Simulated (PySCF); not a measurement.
PySCF input for Zn(F)(Me) (CH3FZn), SMILES [CH3][Zn][F], HF/def2-TZVPD. Geometry optimised at PBE0-D3(BJ)/def2-TZVP.

```python
import numpy as np
from pyscf import gto, scf, dft, lo
from pyscf.data import radii
from pyscf.prop.polarizability import rks as pol

mol = gto.M(
    atom='''
    Zn   -0.00000000    0.00000000   -0.05340282
    F     0.00000000   -0.00000000   -1.80803329
    C     0.00000000   -0.00000000    1.85969981
    H     0.88619018    0.51164214    2.23872842
    H     0.00000000   -1.02328427    2.23872842
    H    -0.88619018    0.51164214    2.23872842
    ''',
    basis='def2-TZVPD',
    charge=0,
    spin=0,
    symmetry=True,
    max_memory=1600,
    verbose=4,
)
mf = scf.RHF(mol).density_fit(auxbasis='def2-universal-jkfit')
mf.conv_tol = 1e-10
mf.max_cycle = 100
mf.kernel()
mf.analyze()

dm = mf.make_rdm1()
dma, dmb = (dm[0], dm[1]) if dm.ndim == 3 else (dm / 2, dm / 2)
S, Zs, sl = mol.intor('int1e_ovlp'), mol.atom_charges(), mol.aoslice_by_atom()[:, 2:]
def atom_sum(d, blocks=sl):
    return np.array([d[p0:p1].sum() for p0, p1 in blocks])
pop = {'Mulliken': (atom_sum(np.diag(dma @ S)), atom_sum(np.diag(dmb @ S)))}
for name, c in (('lowdin', lo.orth_ao(mol, 'lowdin', pre_orth_ao=None)), ('meta_lowdin', lo.orth_ao(mol, 'meta_lowdin'))):
    c = S @ c
    pop[name] = (atom_sum(np.diag(c.T @ dma @ c)), atom_sum(np.diag(c.T @ dmb @ c)))
orbo = mf.mo_coeff[:, mf.mo_occ > 0]
c = S @ lo.vec_lowdin(lo.iao.iao(mol, orbo), S)
ref = lo.iao.reference_mol(mol).aoslice_by_atom()[:, 2:]
pop['IAO'] = (atom_sum(np.diag(c.T @ dma @ c), ref), atom_sum(np.diag(c.T @ dmb @ c), ref))
for name, (a, b) in pop.items():
    print(name, 'charges', (Zs - a - b).round(4), 'spin', (a - b).round(4))
PS, RS = (dma + dmb) @ S, (dma - dmb) @ S
mayer = np.array([[(PS[a:b, c:d] * PS[c:d, a:b].T + RS[a:b, c:d] * RS[c:d, a:b].T).sum() for c, d in sl] for a, b in sl])
c = S @ lo.orth_ao(mol, 'lowdin', pre_orth_ao=None)
wa, wb = c.T @ dma @ c, c.T @ dmb @ c
wiberg = np.array([[2 * (wa[a:b, e:f]**2 + wb[a:b, e:f]**2).sum() for e, f in sl] for a, b in sl])
for i in range(mol.natm):
    for j in range(i):
        if max(mayer[i, j], wiberg[i, j]) > 0.1:
            print(f'bond order {mol.atom_symbol(j)}{j + 1}-{mol.atom_symbol(i)}{i + 1}: Mayer {mayer[i, j]:.3f}, Wiberg (Lowdin) {wiberg[i, j]:.3f}')
# multipoles about the centre of nuclear charge
Zn = np.array([gto.charge(mol.atom_pure_symbol(i)) for i in range(mol.natm)])
O = Zn @ mol.atom_coords() / Zn.sum()
R = mol.atom_coords() - O
with mol.with_common_orig(O):
    r, rr = mol.intor('int1e_r'), mol.intor('int1e_rr').reshape(3, 3, mol.nao, mol.nao)
dip = (Zs @ R - np.einsum('xij,ij->x', r, dma + dmb)) * 2.541746473
q2 = np.einsum('a,ax,ay->xy', Zs, R, R) - np.einsum('xyij,ij->xy', rr, dma + dmb)
quad = (1.5 * q2 - 0.5 * np.trace(q2) * np.eye(3)) * 1.3450342
print('dipole / D', dip.round(4), 'traceless quadrupole (Buckingham) / D A', quad.round(4))
# charges fitted to the electrostatic potential on shells of 1.4 to 2.0 van der Waals radii
rv = radii.VDW[Zn]
leb = dft.LebedevGrid.MakeAngularGrid(50)[:, :3]
pts = np.vstack([p for s in (1.4, 1.6, 1.8, 2.0) for i in range(mol.natm) for p in [mol.atom_coord(i) + s * rv[i] * leb]
                 for p in [p[(np.linalg.norm(p[:, None] - mol.atom_coords(), axis=2) >= s * rv - 1e-6).all(1)]]])
A = 1 / np.linalg.norm(pts[:, None] - mol.atom_coords(), axis=2)
V = A @ Zs - np.hstack([np.einsum('gij,ij->g', mol.intor('int1e_grids', grids=p), dma + dmb) for p in np.array_split(pts, 40)])
n = mol.natm
esp = np.linalg.solve(np.block([[A.T @ A, np.ones((n, 1))], [np.ones((1, n)), np.zeros((1, 1))]]), np.r_[A.T @ V, mol.charge])[:n]
print('ESP charges', esp.round(4))
p = pol.Polarizability(mf)
p.max_cycle_cphf = 60
try:
    alpha = p.polarizability()
except RuntimeError as err:
    print('polarisability failed:', err)
```

Program output:

```
PySCF version 2.14.0

[INPUT] verbose = 4
[INPUT] num. atoms = 6
[INPUT] num. electrons = 48
[INPUT] charge = 0
[INPUT] spin (= nelec alpha-beta = 2S) = 0
[INPUT] symmetry True subgroup None
[INPUT] Mole.unit = angstrom
[INPUT] Symbol           X                Y                Z      unit          X                Y                Z       unit  Magmom
[INPUT]  1 Zn     0.000000000000   0.000000000000  -0.053402820000 AA    0.000000000000   0.000000000000  -0.100916704079 Bohr   0.0
[INPUT]  2 F      0.000000000000   0.000000000000  -1.808033290000 AA    0.000000000000   0.000000000000  -3.416687742196 Bohr   0.0
[INPUT]  3 C      0.000000000000   0.000000000000   1.859699810000 AA    0.000000000000   0.000000000000   3.514323314806 Bohr   0.0
[INPUT]  4 H      0.886190180000   0.511642140000   2.238728420000 AA    1.674656734479   0.966863518386   4.230583581080 Bohr   0.0
[INPUT]  5 H      0.000000000000  -1.023284270000   2.238728420000 AA    0.000000000000  -1.933727017875   4.230583581080 Bohr   0.0
[INPUT]  6 H     -0.886190180000   0.511642140000   2.238728420000 AA   -1.674656734479   0.966863518386   4.230583581080 Bohr   0.0

nuclear repulsion = 171.030014088104
point group symmetry = C3v, use subgroup Cs
symmetry origin: [ 0.00000000e+00  3.93692939e-10 -3.54323659e-09]
symmetry axis x: [-2.44932253e-11  1.00000000e+00 -3.51325639e-10]
symmetry axis y: [0.00000000e+00 3.51325639e-10 1.00000000e+00]
symmetry axis z: [ 1.00000000e+00  2.44932253e-11 -8.60509804e-21]
num. orbitals of irrep A' = 102
num. orbitals of irrep A" = 53
number of shells = 59
number of NR pGTOs = 238
number of NR cGTOs = 155
basis = def2-TZVPD
ecp = {}


[settings echo left out]
init E= -1916.48785358449
HOMO (A') = -0.347702498386539  LUMO (A') = -0.0217269976558896  gap/eV = 8.87025
cycle= 1 E= -1916.84984413334  delta_E= -0.362  |g|= 0.673  |ddm|= 2.02
HOMO (A") = -0.39851911730225  LUMO (A') = 0.0345900929206284  gap/eV = 11.78550
[...]
MO #76 (A" #24), energy= 1.03413394127993 occ= 0
MO #77 (A' #53), energy= 1.21297461346748 occ= 0
MO #78 (A" #25), energy= 1.21297461357609 occ= 0
MO #79 (A' #54), energy= 1.25179154860268 occ= 0
MO #80 (A" #26), energy= 1.25179154870175 occ= 0
MO #81 (A' #55), energy= 1.30334317499111 occ= 0
MO #82 (A' #56), energy= 1.36526867246743 occ= 0
MO #83 (A' #57), energy= 1.46683238202116 occ= 0
MO #84 (A" #27), energy= 1.46683238209319 occ= 0
MO #85 (A" #28), energy= 1.58418129245255 occ= 0
MO #86 (A' #58), energy= 1.58418129259245 occ= 0
MO #87 (A' #59), energy= 1.6836591435125 occ= 0
MO #88 (A' #60), energy= 1.8623984284644 occ= 0
MO #89 (A" #29), energy= 1.88153613607979 occ= 0
MO #90 (A' #61), energy= 1.99531206815144 occ= 0
MO #91 (A" #30), energy= 1.99531207012304 occ= 0
MO #92 (A' #62), energy= 2.01821965087599 occ= 0
MO #93 (A' #63), energy= 2.09286638434313 occ= 0
MO #94 (A" #31), energy= 2.25175679279015 occ= 0
MO #95 (A' #64), energy= 2.25175679366945 occ= 0
MO #96 (A' #65), energy= 2.40920221731193 occ= 0
MO #97 (A' #66), energy= 2.53203481518869 occ= 0
MO #98 (A" #32), energy= 2.55342041965899 occ= 0
MO #99 (A' #67), energy= 2.55342042078044 occ= 0
MO #100 (A' #68), energy= 2.63424442386557 occ= 0
MO #101 (A" #33), energy= 2.63424442388026 occ= 0
MO #102 (A' #69), energy= 2.73699940348544 occ= 0
MO #103 (A" #34), energy= 2.73699940356117 occ= 0
MO #104 (A' #70), energy= 2.78862520487734 occ= 0
MO #105 (A" #35), energy= 2.78862520879581 occ= 0
MO #106 (A' #71), energy= 2.90850166108279 occ= 0
MO #107 (A" #36), energy= 2.91617859142266 occ= 0
MO #108 (A' #72), energy= 2.9161785940169 occ= 0
MO #109 (A" #37), energy= 3.02850229048716 occ= 0
MO #110 (A' #73), energy= 3.02850229136734 occ= 0
MO #111 (A' #74), energy= 3.17106137567438 occ= 0
MO #112 (A' #75), energy= 3.28963155686817 occ= 0
MO #113 (A' #76), energy= 3.50635925924333 occ= 0
MO #114 (A" #38), energy= 3.50635925950188 occ= 0
MO #115 (A" #39), energy= 3.58152615837059 occ= 0
MO #116 (A' #77), energy= 3.58152616313672 occ= 0
MO #117 (A" #40), energy= 3.68134846733141 occ= 0
MO #118 (A' #78), energy= 3.73816822925716 occ= 0
MO #119 (A" #41), energy= 3.9319417785512 occ= 0
MO #120 (A' #79), energy= 3.93194178024525 occ= 0
MO #121 (A' #80), energy= 4.02543812970128 occ= 0
MO #122 (A" #42), energy= 4.02543812955104 occ= 0
MO #123 (A' #81), energy= 4.05969158714098 occ= 0
MO #124 (A' #82), energy= 4.3031929500627 occ= 0
MO #125 (A" #43), energy= 4.68720377472829 occ= 0
MO #126 (A' #83), energy= 4.68720378606817 occ= 0
MO #127 (A' #84), energy= 4.79329790007616 occ= 0
MO #128 (A' #85), energy= 4.83269315642851 occ= 0
MO #129 (A' #86), energy= 4.95167538102044 occ= 0
MO #130 (A' #87), energy= 5.3966729314074 occ= 0
MO #131 (A" #44), energy= 5.39667293136619 occ= 0
MO #132 (A' #88), energy= 5.54941660666886 occ= 0
MO #133 (A" #45), energy= 5.54941660670973 occ= 0
MO #134 (A' #89), energy= 6.24051560529146 occ= 0
MO #135 (A" #46), energy= 7.03702933603619 occ= 0
MO #136 (A' #90), energy= 7.0372872531723 occ= 0
MO #137 (A' #91), energy= 7.04998112595795 occ= 0
MO #138 (A" #47), energy= 7.04998112596591 occ= 0
MO #139 (A' #92), energy= 7.08061984240193 occ= 0
MO #140 (A" #48), energy= 7.08061984239975 occ= 0
MO #141 (A' #93), energy= 7.19448068195769 occ= 0
MO #142 (A' #94), energy= 7.4756276356511 occ= 0
MO #143 (A" #49), energy= 7.47562763565325 occ= 0
MO #144 (A" #50), energy= 7.48808578592616 occ= 0
MO #145 (A' #95), energy= 7.48808653770695 occ= 0
MO #146 (A' #96), energy= 7.53504813993004 occ= 0
MO #147 (A" #51), energy= 7.53504813992781 occ= 0
MO #148 (A' #97), energy= 7.67232958822282 occ= 0
MO #149 (A' #98), energy= 9.15898250660732 occ= 0
MO #150 (A" #52), energy= 9.15898250661154 occ= 0
MO #151 (A' #99), energy= 9.22107220514477 occ= 0
MO #152 (A" #53), energy= 9.22107220514058 occ= 0
MO #153 (A' #100), energy= 9.52173085783256 occ= 0
MO #154 (A' #101), energy= 23.3899221336258 occ= 0
MO #155 (A' #102), energy= 59.1079714172099 occ= 0
 ** Mulliken pop on meta-lowdin orthogonal AOs  **
 ** Mulliken pop  **
pop of  0 Zn 1s           1.99999
pop of  0 Zn 2s           1.99985
pop of  0 Zn 3s           1.99931
pop of  0 Zn 4s           0.64692
pop of  0 Zn 5s           0.00566
pop of  0 Zn 6s           0.00110
pop of  0 Zn 2px          1.99998
pop of  0 Zn 2py          1.99998
pop of  0 Zn 2pz          1.99998
pop of  0 Zn 3px          1.99985
pop of  0 Zn 3py          1.99985
pop of  0 Zn 3pz          1.99994
pop of  0 Zn 4px          0.00316
pop of  0 Zn 4py          0.00316
pop of  0 Zn 4pz          0.01853
pop of  0 Zn 5px          0.00140
pop of  0 Zn 5py          0.00140
pop of  0 Zn 5pz          0.00893
pop of  0 Zn 6px          0.00030
pop of  0 Zn 6py          0.00030
pop of  0 Zn 6pz          0.00014
pop of  0 Zn 7px          0.00006
pop of  0 Zn 7py          0.00006
pop of  0 Zn 7pz          0.00023
pop of  0 Zn 3dxy         1.99993
pop of  0 Zn 3dyz         1.99832
pop of  0 Zn 3dz^2        1.95512
pop of  0 Zn 3dxz         1.99832
pop of  0 Zn 3dx2-y2      1.99993
pop of  0 Zn 4dxy         0.00003
pop of  0 Zn 4dyz         0.00106
pop of  0 Zn 4dz^2        0.00138
pop of  0 Zn 4dxz         0.00106
pop of  0 Zn 4dx2-y2      0.00003
pop of  0 Zn 5dxy         0.00002
pop of  0 Zn 5dyz         0.00067
pop of  0 Zn 5dz^2        0.00041
pop of  0 Zn 5dxz         0.00067
pop of  0 Zn 5dx2-y2      0.00002
pop of  0 Zn 6dxy         0.00003
pop of  0 Zn 6dyz         0.00019
pop of  0 Zn 6dz^2        0.00027
pop of  0 Zn 6dxz         0.00019
pop of  0 Zn 6dx2-y2      0.00003
pop of  0 Zn 4f-3         0.00000
pop of  0 Zn 4f-2         0.00000
pop of  0 Zn 4f-1         0.00001
pop of  0 Zn 4f+0         0.00003
pop of  0 Zn 4f+1         0.00001
pop of  0 Zn 4f+2         0.00000
pop of  0 Zn 4f+3         0.00000
pop of  1 F 1s            1.99999
pop of  1 F 2s            1.95389
pop of  1 F 3s            0.00699
pop of  1 F 4s            0.00142
pop of  1 F 5s            0.00044
pop of  1 F 6s            0.00035
pop of  1 F 2px           1.98399
pop of  1 F 2py           1.98399
pop of  1 F 2pz           1.88475
pop of  1 F 3px           0.00617
pop of  1 F 3py           0.00617
pop of  1 F 3pz           0.00449
pop of  1 F 4px           0.00058
pop of  1 F 4py           0.00058
pop of  1 F 4pz           0.00396
pop of  1 F 5px           0.00028
pop of  1 F 5py           0.00028
pop of  1 F 5pz           0.00233
pop of  1 F 3dxy          0.00000
pop of  1 F 3dyz          0.00154
pop of  1 F 3dz^2         0.00265
pop of  1 F 3dxz          0.00154
pop of  1 F 3dx2-y2       0.00000
pop of  1 F 4dxy          0.00000
pop of  1 F 4dyz          0.00094
pop of  1 F 4dz^2         0.00087
pop of  1 F 4dxz          0.00094
pop of  1 F 4dx2-y2       0.00000
pop of  1 F 5dxy          0.00000
pop of  1 F 5dyz          0.00050
pop of  1 F 5dz^2         0.00030
pop of  1 F 5dxz          0.00050
pop of  1 F 5dx2-y2       0.00000
pop of  1 F 4f-3          0.00000
pop of  1 F 4f-2          0.00000
pop of  1 F 4f-1          0.00001
pop of  1 F 4f+0          0.00004
pop of  1 F 4f+1          0.00001
pop of  1 F 4f+2          0.00000
pop of  1 F 4f+3          0.00000
pop of  2 C 1s            1.99999
pop of  2 C 2s            1.13749
pop of  2 C 3s            0.00377
pop of  2 C 4s            0.00246
pop of  2 C 5s            0.00087
pop of  2 C 6s            0.00034
pop of  2 C 2px           1.12227
pop of  2 C 2py           1.12227
pop of  2 C 2pz           1.39354
pop of  2 C 3px           0.00042
pop of  2 C 3py           0.00042
pop of  2 C 3pz           0.00971
pop of  2 C 4px           0.00005
pop of  2 C 4py           0.00005
pop of  2 C 4pz           0.00171
pop of  2 C 3dxy          0.00162
pop of  2 C 3dyz          0.00033
pop of  2 C 3dz^2         0.00406
pop of  2 C 3dxz          0.00033
pop of  2 C 3dx2-y2       0.00162
pop of  2 C 4dxy          0.00021
pop of  2 C 4dyz          0.00070
pop of  2 C 4dz^2         0.00026
pop of  2 C 4dxz          0.00070
pop of  2 C 4dx2-y2       0.00021
pop of  2 C 5dxy          0.00004
pop of  2 C 5dyz          0.00024
pop of  2 C 5dz^2         0.00175
pop of  2 C 5dxz          0.00024
pop of  2 C 5dx2-y2       0.00004
pop of  2 C 4f-3          0.00103
pop of  2 C 4f-2          0.00000
pop of  2 C 4f-1          0.00001
pop of  2 C 4f+0          0.00078
pop of  2 C 4f+1          0.00001
pop of  2 C 4f+2          0.00000
pop of  2 C 4f+3          0.00000
pop of  3 H 1s            0.88894
pop of  3 H 2s            0.00323
pop of  3 H 3s            0.00160
pop of  3 H 2px           0.00075
pop of  3 H 2py           0.00028
pop of  3 H 2pz           0.00109
pop of  3 H 3px           0.00021
pop of  3 H 3py           0.00023
pop of  3 H 3pz           0.00106
pop of  4 H 1s            0.88894
pop of  4 H 2s            0.00323
pop of  4 H 3s            0.00160
pop of  4 H 2px           0.00005
pop of  4 H 2py           0.00098
pop of  4 H 2pz           0.00109
pop of  4 H 3px           0.00023
pop of  4 H 3py           0.00021
pop of  4 H 3pz           0.00106
pop of  5 H 1s            0.88894
pop of  5 H 2s            0.00323
pop of  5 H 3s            0.00160
pop of  5 H 2px           0.00075
pop of  5 H 2py           0.00028
pop of  5 H 2pz           0.00109
pop of  5 H 3px           0.00021
pop of  5 H 3py           0.00023
pop of  5 H 3pz           0.00106
 [note: PySCF takes these on meta-Lowdin orbitals]
 ** Mulliken atomic charges  **
charge of    0Zn =      1.35216
charge of    1F =     -0.85048
charge of    2C =     -0.80954
charge of    3H =      0.10262
charge of    4H =      0.10262
charge of    5H =      0.10262
Dipole moment(X, Y, Z, Debye):  0.00000, -0.00000,  2.73877
Mulliken charges [ 0.9691 -0.7503 -0.4851  0.0888  0.0888  0.0888] spin [0. 0. 0. 0. 0. 0.]
lowdin charges [ 1.0013 -0.6026 -0.2831 -0.0385 -0.0385 -0.0385] spin [0. 0. 0. 0. 0. 0.]
meta_lowdin charges [ 1.3522 -0.8505 -0.8095  0.1026  0.1026  0.1026] spin [0. 0. 0. 0. 0. 0.]
IAO charges [ 1.4274 -0.8599 -0.9618  0.1314  0.1314  0.1314] spin [0. 0. 0. 0. 0. 0.]
bond order Zn1-F2: Mayer 0.393, Wiberg (Lowdin) 1.085
bond order Zn1-C3: Mayer 0.785, Wiberg (Lowdin) 0.858
bond order F2-C3: Mayer -0.019, Wiberg (Lowdin) 0.116
bond order Zn1-H4: Mayer 0.077, Wiberg (Lowdin) 0.130
bond order C3-H4: Mayer 1.041, Wiberg (Lowdin) 1.049
bond order Zn1-H5: Mayer 0.077, Wiberg (Lowdin) 0.130
bond order C3-H5: Mayer 1.041, Wiberg (Lowdin) 1.049
bond order H4-H5: Mayer 0.020, Wiberg (Lowdin) 0.146
bond order Zn1-H6: Mayer 0.077, Wiberg (Lowdin) 0.130
bond order C3-H6: Mayer 1.041, Wiberg (Lowdin) 1.049
bond order H4-H6: Mayer 0.020, Wiberg (Lowdin) 0.146
bond order H5-H6: Mayer 0.020, Wiberg (Lowdin) 0.146
dipole / D [ 0.     -0.      2.7388] traceless quadrupole (Buckingham) / D A [[  6.3225  -0.       0.    ]
 [ -0.       6.3225  -0.    ]
 [  0.      -0.     -12.645 ]]
ESP charges [ 1.083  -0.6428 -1.1732  0.2445  0.244   0.2445]
Isotropic polarizability 32.2175064655
Polarizability anisotropy 11.2584663949
```

The run converged.
